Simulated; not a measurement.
Rn2+, configuration [Hg] 6p4. Method: scalar-relativistic Kohn-Sham, PBEsol, spin-unpolarised, spherical densities, finite nucleus; Fermi nuclear charge, rms radius 5.6915 fm; computed with a radial shooting solver on a logarithmic mesh with Libxc functionals.

Unscreened Slater integrals over Kohn-Sham orbitals (cm^-1).

F0(6p,6p): 88201
F2(6p,6p): 48329
F0(6p,6s): 96613
G1(6p,6s): 60342
F0(6p,5d): 107870
F2(6p,5d): 35164
G1(6p,5d): 11892
G3(6p,5d): 10738
F0(6p,5p): 110560
F2(6p,5p): 28525
G0(6p,5p): 4870.7
G2(6p,5p): 6659.6
F0(6s,6s): 109340
F0(6s,5d): 129000
G2(6s,5d): 24568
F0(6s,5p): 133530
G1(6s,5p): 10995
F0(5d,5d): 184230
F2(5d,5d): 97299
F4(5d,5d): 65670
F0(5d,5p): 201710
F2(5d,5p): 104030
G1(5d,5p): 128380
G3(5d,5p): 80485
F0(5p,5p): 226510
F2(5p,5p): 122340

Derived for the open shells (J is the average intra-shell exchange parameter used in DFT+U). 6p: J = F2/5 = 9666 cm^-1.

Timing: the run behind this took 0.16 s of wall time on one thread (processor not recorded).
